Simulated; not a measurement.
All-electron atom: Es XXXIII in [Kr] 4d10 4f14 5s2 5p5. Method: scalar-relativistic Kohn-Sham, LDA (Slater exchange, VWN5 correlation), spin-polarised, spherical densities, finite nucleus; open shells are filled with parallel spins first (spin-orbit coupling, left out, can overturn this in heavy ions); Fermi nuclear charge, rms radius 5.85 fm (estimated from 0.836 A^(1/3) + 0.57 fm); computed with a radial shooting solver on a logarithmic mesh with Libxc functionals.

Unscreened Slater integrals over Kohn-Sham orbitals (hartree). They are taken over the spin-up orbitals.

\begin{tabular}{lr}
integral & value \\ \hline
F0(5p,5p) & 1.5074 \\
F2(5p,5p) & 0.81028 \\
F0(5p,5s) & 1.5707 \\
G1(5p,5s) & 1.0347 \\
F0(5p,4f) & 1.8391 \\
F2(5p,4f) & 0.61021 \\
G2(5p,4f) & 0.18268 \\
G4(5p,4f) & 0.17316 \\
F0(5s,5s) & 1.6481 \\
F0(5s,4f) & 1.9734 \\
G3(5s,4f) & 0.22911 \\
F0(4f,4f) & 3.0036 \\
F2(4f,4f) & 1.5740 \\
F4(4f,4f) & 1.0226 \\
F6(4f,4f) & 0.74667 \\
\end{tabular}

Derived for the open shells (J is the average intra-shell exchange parameter used in DFT+U). 5p: J = F2/5 = 0.1621 hartree.

The calculation behind this needed 0.26 s (wall time) on one thread (processor not recorded).
